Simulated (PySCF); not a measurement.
PySCF input for Mg(H)(OH) (H₂MgO), SMILES [MgH][OH], PBE0/def2-TZVPD. Geometry optimised at B3LYP-D3(BJ)/def2-TZVPD.

```python
import numpy as np
from pyscf import gto, scf, dft, lo
from pyscf.data import radii
from pyscf.prop.polarizability import rks as pol

mol = gto.M(
    atom='''
    Mg    0.00000000    0.00000000   -0.68908242
    H     0.00000000    0.00000000   -2.37355659
    O     0.00000000    0.00000000    1.07698435
    H     0.00000000    0.00000000    2.02667083
    ''',
    basis='def2-TZVPD',
    charge=0,
    spin=0,
    symmetry=True,
    symmetry_subgroup='C2v',
    max_memory=1600,
    verbose=4,
)
mf = dft.RKS(mol, xc='pbe0').density_fit(auxbasis='def2-universal-jkfit')
mf.grids.level = 3
mf.conv_tol = 1e-10
mf.max_cycle = 100
mf.kernel()
mf.analyze()

# [left out here: the lines that compute and print the populations, bond orders and multipoles]
```

Log of the run:

```
PySCF version 2.14.0

[INPUT] verbose = 4
[INPUT] num. atoms = 4
[INPUT] num. electrons = 22
[INPUT] charge = 0
[INPUT] spin (= nelec alpha-beta = 2S) = 0
[INPUT] symmetry True subgroup C2v
[INPUT] Mole.unit = angstrom
[INPUT] Symbol           X                Y                Z      unit          X                Y                Z       unit  Magmom
[INPUT]  1 Mg     0.000000000000   0.000000000000  -0.689082420000 AA    0.000000000000   0.000000000000  -1.302177051053 Bohr   0.0
[INPUT]  2 H      0.000000000000   0.000000000000  -2.373556590000 AA    0.000000000000   0.000000000000  -4.485371896257 Bohr   0.0
[INPUT]  3 O      0.000000000000   0.000000000000   1.076984350000 AA    0.000000000000   0.000000000000   2.035205461943 Bohr   0.0
[INPUT]  4 H      0.000000000000   0.000000000000   2.026670830000 AA    0.000000000000   0.000000000000   3.829852813345 Bohr   0.0

nuclear repulsion = 40.6779579509899
point group symmetry = Coov, use subgroup C2v
symmetry origin: [0. 0. 0.]
symmetry axis x: [1. 0. 0.]
symmetry axis y: [0. 1. 0.]
symmetry axis z: [0. 0. 1.]
num. orbitals of irrep A1 = 44
num. orbitals of irrep A2 = 7
num. orbitals of irrep B1 = 21
num. orbitals of irrep B2 = 21
number of shells = 37
number of NR pGTOs = 133
number of NR cGTOs = 93
basis = def2-TZVPD
ecp = {}


[settings echo left out]
init E= -276.25065588582
HOMO (A1) = -0.325948381131369  LUMO (A1) = -0.0836149990088373  gap/eV = 6.59423
cycle= 1 E= -276.215543182537  delta_E= 0.0351  |g|= 0.908  |ddm|= 1.56
HOMO (B2) = -0.0829706514772564  LUMO (A1) = -0.00528690153303163  gap/eV = 2.11388
cycle= 2 E= -275.482791908714  delta_E= 0.733  |g|= 2.01  |ddm|= 1.23
HOMO (A1) = -0.281924434862773  LUMO (A1) = -0.0325001630220996  gap/eV = 6.78718
cycle= 3 E= -276.367758192955  delta_E= -0.885  |g|= 0.106  |ddm|= 0.92
HOMO (B1) = -0.289014262101576  LUMO (A1) = -0.0272786650668309  gap/eV = 7.12219
cycle= 4 E= -276.370856780196  delta_E= -0.0031  |g|= 0.0256  |ddm|= 0.103
HOMO (B2) = -0.291288475636637  LUMO (A1) = -0.025154874578547  gap/eV = 7.24186
cycle= 5 E= -276.370994815582  delta_E= -0.000138  |g|= 0.00457  |ddm|= 0.0192
HOMO (B1) = -0.292579605839432  LUMO (A1) = -0.0252259069132705  gap/eV = 7.27506
cycle= 6 E= -276.370998844492  delta_E= -4.03e-06  |g|= 0.000504  |ddm|= 0.00388
HOMO (B2) = -0.292667495751932  LUMO (A1) = -0.025239185707143  gap/eV = 7.27709
cycle= 7 E= -276.370998906804  delta_E= -6.23e-08  |g|= 0.000105  |ddm|= 0.000696
HOMO (B2) = -0.292671973707128  LUMO (A1) = -0.0252272546091916  gap/eV = 7.27754
cycle= 8 E= -276.370998909658  delta_E= -2.85e-09  |g|= 1.97e-05  |ddm|= 0.000188
HOMO (B2) = -0.29266922961894  LUMO (A1) = -0.0252262459702308  gap/eV = 7.27749
cycle= 9 E= -276.370998909731  delta_E= -7.32e-11  |g|= 4.4e-06  |ddm|= 3.14e-05
HOMO (B1) = -0.292667239552274  LUMO (A1) = -0.0252261660058792  gap/eV = 7.27744
Extra cycle  E= -276.37099890973  delta_E= 1.48e-12  |g|= 6.61e-06  |ddm|= 6.07e-06
converged SCF energy = -276.37099890973
**** SCF Summaries ****
Total Energy =                        -276.370998909729508
Nuclear Repulsion Energy =              40.677957950989878
One-electron Energy =                 -466.047029686829831
Two-electron Energy =                  148.998072826110445
Two-electron Coulomb Energy =          174.691268452680362
DFT Exchange-Correlation Energy =      -25.693195626569903
HOMO-LUMO gap [eV] =                     7.277442289874164
Wave-function symmetry = A1
occupancy for each irrep:     A1   A2   B1   B2
                               7    0    2    2
**** MO energy ****
MO #1 (A1 #1), energy= -46.9241054568222 occ= 2
MO #2 (A1 #2), energy= -19.1453807860312 occ= 2
MO #3 (A1 #3), energy= -3.14671560890056 occ= 2
MO #4 (B1 #1), energy= -1.87168045148257 occ= 2
MO #5 (B2 #1), energy= -1.87168045148257 occ= 2
MO #6 (A1 #4), energy= -1.86486254923652 occ= 2
MO #7 (A1 #5), energy= -0.942658068500293 occ= 2
MO #8 (A1 #6), energy= -0.470264731657551 occ= 2
MO #9 (A1 #7), energy= -0.293076253733197 occ= 2
MO #10 (B1 #2), energy= -0.292667239552274 occ= 2
MO #11 (B2 #2), energy= -0.292667239552275 occ= 2
MO #12 (A1 #8), energy= -0.0252261660058792 occ= 0
MO #13 (B1 #3), energy= -0.00461832158563769 occ= 0
MO #14 (B2 #3), energy= -0.00461832158563769 occ= 0
MO #15 (A1 #9), energy= 0.032612035428979 occ= 0
MO #16 (A1 #10), energy= 0.0499395533504652 occ= 0
MO #17 (B1 #4), energy= 0.0725475457057625 occ= 0
MO #18 (B2 #4), energy= 0.0725475457057638 occ= 0
MO #19 (A1 #11), energy= 0.0932086212168558 occ= 0
MO #20 (B1 #5), energy= 0.10702508364193 occ= 0
MO #21 (B2 #5), energy= 0.107025083641932 occ= 0
MO #22 (A1 #12), energy= 0.129577246669341 occ= 0
MO #23 (A2 #1), energy= 0.129577283662615 occ= 0
MO #24 (A1 #13), energy= 0.174029458979717 occ= 0
MO #25 (B1 #6), energy= 0.180678069855628 occ= 0
MO #26 (B2 #6), energy= 0.180678069855628 occ= 0
MO #27 (A1 #14), energy= 0.198520129409484 occ= 0
MO #28 (A1 #15), energy= 0.241593506824522 occ= 0
MO #29 (A1 #16), energy= 0.277478445428927 occ= 0
MO #30 (B1 #7), energy= 0.299557600380955 occ= 0
MO #31 (B2 #7), energy= 0.299557600380957 occ= 0
MO #32 (A1 #17), energy= 0.325195429814315 occ= 0
MO #33 (B1 #8), energy= 0.336437885471752 occ= 0
MO #34 (B2 #8), energy= 0.33643788547176 occ= 0
MO #35 (B1 #9), energy= 0.364229205313991 occ= 0
MO #36 (B2 #9), energy= 0.364229205313995 occ= 0
MO #37 (A2 #2), energy= 0.41746199238392 occ= 0
MO #38 (A1 #18), energy= 0.417462122748605 occ= 0
MO #39 (A1 #19), energy= 0.421406347281622 occ= 0
MO #40 (B1 #10), energy= 0.53497030744559 occ= 0
MO #41 (B2 #10), energy= 0.534970307445593 occ= 0
MO #42 (A1 #20), energy= 0.545455329936584 occ= 0
MO #43 (A1 #21), energy= 0.553250576725039 occ= 0
MO #44 (A1 #22), energy= 0.611415023642531 occ= 0
MO #45 (A2 #3), energy= 0.629536126273025 occ= 0
MO #46 (A1 #23), energy= 0.62953630168509 occ= 0
MO #47 (A1 #24), energy= 0.765030656792838 occ= 0
MO #48 (B1 #11), energy= 0.782610576375055 occ= 0
MO #49 (B2 #11), energy= 0.782610576375043 occ= 0
MO #50 (B1 #12), energy= 0.894737247881116 occ= 0
MO #51 (B2 #12), energy= 0.894737247881112 occ= 0
MO #52 (A1 #25), energy= 0.956630882602255 occ= 0
MO #53 (A1 #26), energy= 1.15593145619933 occ= 0
MO #54 (A1 #27), energy= 1.20348152173252 occ= 0
MO #55 (B1 #13), energy= 1.65020778471424 occ= 0
MO #56 (B2 #13), energy= 1.65020778471424 occ= 0
MO #57 (B1 #14), energy= 1.70006661736648 occ= 0
MO #58 (B2 #14), energy= 1.70006661736648 occ= 0
MO #59 (A1 #28), energy= 1.72945689520961 occ= 0
MO #60 (A1 #29), energy= 1.75973435285706 occ= 0
MO #61 (A2 #4), energy= 1.75973489256467 occ= 0
MO #62 (B1 #15), energy= 1.92977636025537 occ= 0
MO #63 (B2 #15), energy= 1.92977636025537 occ= 0
MO #64 (A1 #30), energy= 2.12803073121828 occ= 0
MO #65 (A1 #31), energy= 2.16622274865374 occ= 0
MO #66 (B1 #16), energy= 2.23795652211096 occ= 0
MO #67 (B2 #16), energy= 2.23795652211096 occ= 0
MO #68 (A1 #32), energy= 2.78432549555627 occ= 0
MO #69 (A1 #33), energy= 2.81338843867358 occ= 0
MO #70 (B1 #17), energy= 2.9148660164178 occ= 0
MO #71 (B2 #17), energy= 2.9148660164178 occ= 0
MO #72 (A1 #34), energy= 3.1032322828237 occ= 0
MO #73 (A1 #35), energy= 3.38066032370735 occ= 0
MO #74 (A1 #36), energy= 3.99097307121471 occ= 0
MO #75 (A2 #5), energy= 5.15777806070749 occ= 0
MO #76 (A1 #37), energy= 5.15778077281095 occ= 0
MO #77 (A1 #38), energy= 5.20232761467695 occ= 0
MO #78 (B1 #18), energy= 5.20308452517673 occ= 0
MO #79 (B2 #18), energy= 5.20308452517673 occ= 0
MO #80 (B1 #19), energy= 5.49567086277653 occ= 0
MO #81 (B2 #19), energy= 5.49567086277653 occ= 0
MO #82 (A2 #6), energy= 6.44332037563418 occ= 0
MO #83 (A1 #39), energy= 6.44334778415135 occ= 0
MO #84 (A1 #40), energy= 6.46174931070411 occ= 0
MO #85 (A2 #7), energy= 6.47588538256791 occ= 0
MO #86 (A1 #41), energy= 6.47589086174482 occ= 0
MO #87 (B1 #20), energy= 6.52402849392317 occ= 0
MO #88 (B2 #20), energy= 6.52402849392315 occ= 0
MO #89 (B1 #21), energy= 6.58148045421433 occ= 0
MO #90 (B2 #21), energy= 6.58148045421434 occ= 0
MO #91 (A1 #42), energy= 6.77595928429245 occ= 0
MO #92 (A1 #43), energy= 7.23332015829743 occ= 0
MO #93 (A1 #44), energy= 43.8541691751353 occ= 0
 ** Mulliken pop on meta-lowdin orthogonal AOs  **
 ** Mulliken pop  **
pop of  0 Mg 1s           1.99999
pop of  0 Mg 2s           1.99973
pop of  0 Mg 3s           0.58978
pop of  0 Mg 4s           0.00220
pop of  0 Mg 5s           0.00011
pop of  0 Mg 2px          1.99983
pop of  0 Mg 2py          1.99983
pop of  0 Mg 2pz          1.99989
pop of  0 Mg 3px          0.01311
pop of  0 Mg 3py          0.01311
pop of  0 Mg 3pz          0.02384
pop of  0 Mg 4px          0.00063
pop of  0 Mg 4py          0.00063
pop of  0 Mg 4pz          0.00363
pop of  0 Mg 5px          0.00074
pop of  0 Mg 5py          0.00074
pop of  0 Mg 5pz          0.00200
pop of  0 Mg 6px          0.00008
pop of  0 Mg 6py          0.00008
pop of  0 Mg 6pz          0.00228
pop of  0 Mg 3dxy         0.00000
pop of  0 Mg 3dyz         0.00059
pop of  0 Mg 3dz^2        0.00087
pop of  0 Mg 3dxz         0.00059
pop of  0 Mg 3dx2-y2      0.00000
pop of  0 Mg 4dxy         0.00000
pop of  0 Mg 4dyz         0.00520
pop of  0 Mg 4dz^2        0.00513
pop of  0 Mg 4dxz         0.00520
pop of  0 Mg 4dx2-y2      0.00000
pop of  0 Mg 5dxy         0.00000
pop of  0 Mg 5dyz         0.00005
pop of  0 Mg 5dz^2        0.00047
pop of  0 Mg 5dxz         0.00005
pop of  0 Mg 5dx2-y2      0.00000
pop of  1 H 1s            1.44800
pop of  1 H 2s            0.01006
pop of  1 H 3s            0.00481
pop of  1 H 2px           0.00025
pop of  1 H 2py           0.00025
pop of  1 H 2pz           0.00575
pop of  1 H 3px           0.00066
pop of  1 H 3py           0.00066
pop of  1 H 3pz           0.00008
pop of  2 O 1s            1.99996
pop of  2 O 2s            1.71227
pop of  2 O 3s            0.00974
pop of  2 O 4s            0.00156
pop of  2 O 5s            0.00056
pop of  2 O 6s            0.00026
pop of  2 O 2px           1.94934
pop of  2 O 2py           1.94934
pop of  2 O 2pz           1.51387
pop of  2 O 3px           0.01989
pop of  2 O 3py           0.01989
pop of  2 O 3pz           0.00374
pop of  2 O 4px           0.00001
pop of  2 O 4py           0.00001
pop of  2 O 4pz           0.00338
pop of  2 O 5px           0.00057
pop of  2 O 5py           0.00057
pop of  2 O 5pz           0.00170
pop of  2 O 3dxy          0.00000
pop of  2 O 3dyz          0.00009
pop of  2 O 3dz^2         0.00342
pop of  2 O 3dxz          0.00009
pop of  2 O 3dx2-y2       0.00000
pop of  2 O 4dxy          0.00000
pop of  2 O 4dyz          0.00066
pop of  2 O 4dz^2         0.00087
pop of  2 O 4dxz          0.00066
pop of  2 O 4dx2-y2       0.00000
pop of  2 O 5dxy          0.00000
pop of  2 O 5dyz          0.00073
pop of  2 O 5dz^2         0.00151
pop of  2 O 5dxz          0.00073
pop of  2 O 5dx2-y2       0.00000
pop of  2 O 4f-3          0.00000
pop of  2 O 4f-2          0.00000
pop of  2 O 4f-1          0.00030
pop of  2 O 4f+0          0.00093
pop of  2 O 4f+1          0.00030
pop of  2 O 4f+2          0.00000
pop of  2 O 4f+3          0.00000
pop of  3 H 1s            0.62757
pop of  3 H 2s            0.01069
pop of  3 H 3s            0.00629
pop of  3 H 2px           0.00533
pop of  3 H 2py           0.00533
pop of  3 H 2pz           0.00143
pop of  3 H 3px           0.00194
pop of  3 H 3py           0.00194
pop of  3 H 3pz           0.00162
 [note: PySCF takes these on meta-Lowdin orbitals]
 ** Mulliken atomic charges  **
charge of    0Mg =      1.32962
charge of    1H =     -0.47054
charge of    2O =     -1.19694
charge of    3H =      0.33786
Dipole moment(X, Y, Z, Debye):  0.00000,  0.00000,  0.45359
Mulliken charges [ 0.8223 -0.2288 -0.8158  0.2223] spin [0. 0. 0. 0.]
lowdin charges [ 0.747  -0.2007 -0.5003 -0.0459] spin [0. 0. 0. 0.]
meta_lowdin charges [ 1.3296 -0.4705 -1.1969  0.3379] spin [0. 0. 0. 0.]
IAO charges [ 1.4336 -0.54   -1.2655  0.372 ] spin [0. 0. 0. 0.]
bond order Mg1-H2: Mayer 0.961, Wiberg (Lowdin) 0.911
bond order Mg1-O3: Mayer 0.669, Wiberg (Lowdin) 1.252
bond order H2-O3: Mayer -0.025, Wiberg (Lowdin) 0.127
bond order Mg1-H4: Mayer 0.032, Wiberg (Lowdin) 0.104
bond order O3-H4: Mayer 1.004, Wiberg (Lowdin) 1.463
dipole / D [0.     0.     0.4536] traceless quadrupole (Buckingham) / D A [[ 3.3392  0.      0.    ]
 [ 0.      3.3392  0.    ]
 [ 0.      0.     -6.6783]]
ESP charges [ 1.0683 -0.4427 -1.085   0.4594]
Isotropic polarizability 32.8740628991
Polarizability anisotropy 5.57115361679
```

The calculation finished and met its thresholds.

Cost: about 7 core-seconds (a rough figure).
